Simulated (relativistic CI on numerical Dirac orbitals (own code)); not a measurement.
**Electric-dipole lines of Pa21+**

Calculated at this level of theory: Dirac-Coulomb-Breit CI, KLI orbitals optimised for each configuration, model QED, unscaled Slater integrals (own radial code, finite nucleus).

CI space (outside the closed core [Kr] 4d10 4f14): 5s2 5p6 5d2, 5s2 5p6 5d 5f, 5s2 5p5 5d3, 5s2 5p6 5d 6s, 5s2 5p6 5d 5g, 5s 5p6 5d3, 5s2 5p5 5d2 5f, 5s2 5p6 5d 6p, 5s2 5p6 5f 6s, 5s2 5p6 6s 6p, 5s2 5p6 5f2, 5s2 5p5 5f3, 5s2 5p6 6s2, 5s2 5p5 5f 6s2, 5s2 5p6 5f 6p, 5s2 5p5 5f2 6p. Double excitations out of closed p, d and f shells are left out; levels of such configurations are missing from the list, as are those of other unlisted configurations, and high levels can miss mixing partners.

| λ vac (Å) | Lower | Upper | A (s⁻¹) | log gf | S velocity/length |
| --- | --- | --- | --- | --- | --- |
| 71.340 | 5s2 5p6 5d2 3F_2 [1] | 5s2 5p5 5d3 3D°_1 [119] | 1.41e+12 | 0.51 | 0.81 |
| 71.427 | 5s2 5p6 5d2 3F_3 [3] | 5s2 5p5 5d3 3F°_3 [136] | 4.46e+11 | 0.38 | 0.78 |
| 71.548 | 5s2 5p6 5d2 3F_3 [3] | 5s2 5p5 5d3 3F°_4 [134] | 4.70e+11 | 0.51 | 0.78 |
| 72.095 | 5s2 5p6 5d2 3P_2 [4] | 5s2 5p5 5d3 3S°_1 [138] | 1.97e+12 | 0.66 | 0.76 |
| 72.357 | 5s2 5p6 5d2 3P_2 [4] | 5s2 5p5 5d3 3F°_3 [136] | 9.29e+11 | 0.71 | 0.73 |
| 72.462 | 5s2 5p6 5d2 3P_1 [6] | 5s2 5p5 5d3 3D°_2 [137] | 1.16e+12 | 0.66 | 0.77 |
| 72.634 | 5s2 5p6 5d2 1G_4 [5] | 5s2 5p5 5d3 3F°_3 [136] | 1.04e+12 | 0.76 | 0.83 |
| 72.696 | 5s2 5p6 5d2 3P_2 [8] | 5s2 5p5 5d3 1D°_2 [154] | 1.12e+12 | 0.65 | 0.82 |
| 72.759 | 5s2 5p6 5d2 1G_4 [5] | 5s2 5p5 5d3 3F°_4 [134] | 1.96e+12 | 1.15 | 0.75 |
| 73.333 | 5s2 5p6 5d2 3P_2 [8] | 5s2 5p5 5d3 3D°_3 [152] | 1.27e+12 | 0.86 | 0.79 |
| 73.339 | 5s2 5p6 5d2 3P_0 [2] | 5s2 5p5 5d3 3D°_1 [119] | 8.22e+11 | 0.30 | 0.73 |
| 73.438 | 5s2 5p6 5d2 3F_4 [7] | 5s2 5p5 5d3 3G°_5 [149] | 1.92e+12 | 1.23 | 0.77 |
| 73.502 | 5s2 5p6 5d2 3F_4 [7] | 5s2 5p5 5d3 1F°_3 [148] | 1.21e+12 | 0.84 | 0.83 |
| 73.545 | 5s2 5p6 5d2 3F_3 [3] | 5s2 5p5 5d3 3D°_2 [130] | 1.31e+12 | 0.73 | 0.83 |
| 73.572 | 5s2 5p6 5d2 3F_4 [7] | 5s2 5p5 5d3 3F°_4 [146] | 2.08e+12 | 1.18 | 0.75 |
| 73.573 | 5s2 5p6 5d2 1S_0 [9] | 5s2 5p5 5d3 1P°_1 [155] | 1.89e+12 | 0.66 | 0.78 |
| 73.742 | 5s2 5p6 5d2 3P_2 [8] | 5s2 5p5 5d3 1P°_1 [151] | 1.96e+12 | 0.68 | 0.75 |
| 73.939 | 5s2 5p6 5d2 1G_4 [5] | 5s2 5p5 5d3 3G°_3 [133] | 6.50e+11 | 0.57 | 0.90 |
| 74.179 | 5s2 5p6 5d2 3P_2 [8] | 5s2 5p5 5d3 1F°_3 [148] | 6.14e+11 | 0.55 | 0.68 |
| 75.398 | 5s2 5p6 5d2 3F_2 [1] | 5s2 5p5 5d3 3F°_2 [110] | 1.86e+12 | 0.90 | 0.78 |
| 75.830 | 5s2 5p6 5d2 3F_4 [7] | 5s2 5p6 5d 6p 3D°_3 [140] | 5.69e+11 | 0.54 | 0.86 |
| 77.438 | 5s2 5p6 5d2 3F_3 [3] | 5s2 5p5 5d3 3G°_4 [114] | 8.05e+11 | 0.81 | 0.78 |
| 78.066 | 5s2 5p6 5d2 3F_3 [3] | 5s2 5p5 5d3 5G°_3 [111] | 6.63e+11 | 0.63 | 0.76 |
| 78.201 | 5s2 5p6 5d2 1G_4 [5] | 5s2 5p5 5d3 1H°_5 [116] | 1.09e+12 | 1.04 | 0.79 |
| 78.869 | 5s2 5p6 5d2 3P_2 [4] | 5s2 5p5 5d3 3D°_2 [112] | 7.84e+11 | 0.56 | 0.79 |
| 79.178 | 5s2 5p6 5d2 3P_2 [4] | 5s2 5p5 5d3 5G°_3 [111] | 4.54e+11 | 0.48 | 0.76 |
| 86.137 | 5s2 5p6 5d2 3F_2 [1] | 5s2 5p6 5d 5f 3G°_3 [93] | 2.22e+12 | 1.24 | 0.83 |
| 88.589 | 5s2 5p6 5d2 1G_4 [5] | 5s2 5p6 5d 5f 1H°_5 [105] | 6.18e+11 | 0.90 | 0.92 |
| 89.023 | 5s2 5p6 5d2 3F_3 [3] | 5s2 5p6 5d 5f 3G°_4 [99] | 9.97e+11 | 1.03 | 0.86 |
| 89.192 | 5s2 5p6 5d2 3F_3 [3] | 5s2 5p6 5d 5f 3D°_3 [97] | 4.34e+11 | 0.56 | 0.81 |
| 89.258 | 5s2 5p6 5d2 3P_0 [2] | 5s2 5p6 5d 5f 3D°_1 [92] | 9.83e+11 | 0.55 | 0.86 |
| 90.646 | 5s2 5p6 5d2 3P_2 [4] | 5s2 5p6 5d 5f 3D°_3 [97] | 6.64e+11 | 0.76 | 0.85 |
| 90.871 | 5s2 5p6 5d2 3P_2 [4] | 5s2 5p6 5d 5f 1D°_2 [96] | 4.17e+11 | 0.41 | 0.82 |
| 90.905 | 5s2 5p6 5d2 1G_4 [5] | 5s2 5p6 5d 5f 3G°_4 [99] | 3.66e+11 | 0.61 | 0.78 |
| 91.079 | 5s2 5p6 5d2 1G_4 [5] | 5s2 5p6 5d 5f 3G°_5 [98] | 6.08e+11 | 0.92 | 0.86 |
| 93.167 | 5s2 5p6 5d2 3F_2 [1] | 5s2 5p6 5d 5f 3F°_2 [78] | 4.19e+11 | 0.44 | 0.86 |
| 94.008 | 5s2 5p6 5d2 3F_4 [7] | 5s2 5p6 5d 5f 1H°_5 [105] | 4.06e+11 | 0.77 | 0.96 |
| 96.372 | 5s2 5p6 5d2 3F_3 [3] | 5s2 5p5 5d3 3D°_3 [87] | 3.14e+11 | 0.49 | 0.76 |
| 96.580 | 5s2 5p6 5d2 3P_2 [8] | 5s2 5p6 5d 5f 1F°_3 [103] | 7.11e+11 | 0.84 | 0.88 |
| 96.817 | 5s2 5p6 5d2 3F_4 [7] | 5s2 5p6 5d 5f 3G°_5 [98] | 3.54e+11 | 0.74 | 0.94 |
| 98.181 | 5s2 5p6 5d2 3F_4 [7] | 5s2 5p6 5d 5f 3F°_4 [95] | 7.12e+11 | 0.97 | 0.77 |
| 98.726 | 5s2 5p6 5d2 3F_3 [3] | 5s2 5p6 5d 5f 1G°_4 [84] | 1.95e+11 | 0.41 | 0.91 |
| 100.58 | 5s2 5p6 5d2 3F_4 [7] | 5s2 5p5 5d3 3D°_3 [91] | 5.67e+11 | 0.78 | 0.82 |
| 101.05 | 5s2 5p6 5d2 1G_4 [5] | 5s2 5p6 5d 5f 1G°_4 [84] | 2.44e+11 | 0.53 | 0.78 |
| 101.86 | 5s2 5p6 5d2 1G_4 [5] | 5s2 5p5 5d3 1F°_3 [82] | 2.98e+11 | 0.51 | 0.83 |

Terms are leading LS components. Brackets give the number of a level in order of energy, since labels repeat. The list gives strong lines, with weight on those to low levels, among the lowest 200 of 1373 levels, so that lines to higher ones, which can be the strongest, are missing. Levels whose partners in the same complex of configurations lie outside the list can be far off, and so can their lines. Rates are taken at the computed energies, electric ones in the length gauge. A velocity-to-length ratio far from 1 marks an uncertain rate.

At this charge energies of transitions that change n are usually good to better than 1 %, and those within a shell (Δn = 0) to a few per cent. Terms inside the open d or f shell come out 10 to 20 % too wide with unscaled integrals.

LS names give the leading component of a level, which can be under half, so a name can repeat, a term be missing and a line seem to break the LS rules.

Timing: the calculation behind this took 2.9 s of wall time on one thread of Arm Neoverse N1. The host was shared with other jobs.
